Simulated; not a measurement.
Born–Oppenheimer molecular dynamics of CH9ClMgN2 (14 atoms, charge 0, multiplicity 1). It starts from a rough guess of a transition structure, not a stationary point.

Level of theory: UKS B3LYP/STO-3G.

```json
{
 "ensemble": "NVE (velocity Verlet)",
 "time step": "0.5 fs",
 "steps asked": "150",
 "starting velocities drawn for": "600 K",
 "seed": "991318"
}
```

First frame:

```xyz
14
Properties=species:S:1:pos:R:3
Mg -0.830 -0.608 -1.099
C 0.388 -1.815 0.755
Cl -2.125 -1.944 -2.183
H 0.106 1.552 -0.122
N -0.385 1.814 -1.342
H 0.366 -0.419 0.801
N 0.489 0.910 0.992
H -0.522 -2.418 0.716
H 0.793 -1.921 1.758
H 1.123 -2.222 0.058
H -1.121 2.509 -1.320
H 0.344 2.150 -1.961
H 1.450 1.172 1.181
H -0.077 1.242 1.765
```

(1) What does the run give?

(2) What happens to the structure?

(3) How do temperature and energy run in time?

Answers

(1) The run went to its last step.

```json
{"steps done": "150", "time covered": "75 fs", "mean temperature over the second half": "1107 K", "spread of the potential energy over the second half": "35.2 meV per atom", "mean potential energy of the second half above the start": "-56.2 meV per atom"}
```

The conserved energy stayed within 0.28 meV per atom of its start (net change 0.1 meV per atom), so the integration is sound. The kinetic energy rose, since the run started high on the potential surface and went downhill. It ends in pieces (CH4 + ClH5MgN2), so much of that is their flight and rotation, not heat. A run of 0.075 ps of so small a system gives no equilibrium averages. The orbitals were unrestricted but ended closed-shell. Limits of this set-up: minimal basis.

(2) The planned step would form Mg1–N5, H4–N7, C2–H6 and break Mg1–C2, H4–N5, H6–N7. These pairs go: Mg1–N5 2.47 → 1.95 Å, H4–N7 1.34 → 1.21 Å, C2–H6 1.40 → 1.10 Å, Mg1–C2 2.53 → 2.73 Å, H4–N5 1.34 → 1.41 Å, H6–N7 1.35 → 2.44 Å. In the last frame they stand as after the step (other bonds may differ from the relaxed reactants and products). Also joined: Mg1–N7 2.90 → 2.04 Å. It ends as CH4 + ClH5MgN2. Pairs count as bonded within 1.25 times the sum of covalent radii (0.12 Å more for H–H). Another seed would give other details.

(3) 
```csv
time (fs),T (K),potential energy less start (eV),conserved less start (meV/atom)
0,600,0.000,0.00
3.5,425,0.274,0.19
7,760,-0.250,-0.11
10.5,951,-0.545,-0.03
14,1045,-0.689,0.18
17.5,1378,-1.208,-0.13
21,1265,-1.034,-0.20
24.5,924,-0.501,0.11
28,994,-0.609,0.16
31.5,1343,-1.153,-0.09
35,1499,-1.397,-0.17
38.5,1104,-0.781,0.11
42,666,-0.100,0.15
45.5,651,-0.080,-0.15
49,713,-0.176,-0.03
52.5,1007,-0.631,0.08
56,1271,-1.040,0.06
59.5,1285,-1.063,0.00
63,1186,-0.909,-0.01
66.5,1162,-0.870,0.08
70,1455,-1.326,0.03
73.5,1633,-1.602,-0.03
```

The run took 12 min on 1 thread of Arm Neoverse V1 (shared host), peak memory 0.16 GiB.
